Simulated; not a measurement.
BrH$_{4}$InN$_{2}$, SMILES `[NH2][In]([NH2])[Br]`. The species carries charge 0 and has multiplicity 1. In takes the def2 core potential.

Cartesian coordinates in Å:
```
N 0.458 -1.792 0.269
In 0.051 0.049 -0.429
N -0.054 1.764 0.615
Br 0.124 0.300 -2.889
H 0.273 -2.541 -0.384
H 0.073 -2.036 1.170
H -0.458 2.541 0.112
H -0.467 1.716 1.536
```

(1) What are the harmonic wavenumbers in cm⁻¹ at PBE0-D4/def2-TZVP (finite differences of forces, unscaled)? (Estimate.)

(2) Is this a minimum?

(3) Give the ideal-gas thermochemistry at 298.15 K and 1 bar (rigid rotor, harmonic oscillator; point group Cs, symmetry number 1).

(4) And at 400, 500, 600, 800 and 1000 K?

## Answers

(1) The calculation gave: 91, 112, 132, 229, 244, 279, 427, 451, 608, 635, 773, 822, 1549, 1560, 3561, 3562, 3665, 3665.

(2) Yes, all 18 modes are real.

(3) Zero-point energy 133.8 kJ/mol; H(298) − E = 155.8 kJ/mol; entropy 370.4 J/(mol·K), of which translation 176.5, rotation 118.8, vibration 75.0; G(298) − E = 45.4 kJ/mol. Modes under 100 cm⁻¹ are hindered rotations or soft bends, so the harmonic entropy is rough.

(4) 
| T (K) | H − E (kJ/mol) | S (J/mol/K) | G − E (kJ/mol) |
| --- | --- | --- | --- |
| 400 | 167.1 | 403.0 | 5.9 |
| 500 | 179.2 | 429.9 | -35.7 |
| 600 | 191.9 | 453.1 | -79.9 |
| 800 | 218.8 | 491.7 | -174.5 |
| 1000 | 247.2 | 523.4 | -276.1 |

Wall-clock times of runs on this molecule (8 atoms): PBE0-D4/def2-TZVP relaxation, 18 s; PBE0-D4/def2-TZVP vibrational analysis, 78 s. They ran on 4 threads (processor not recorded). The program was a development build.
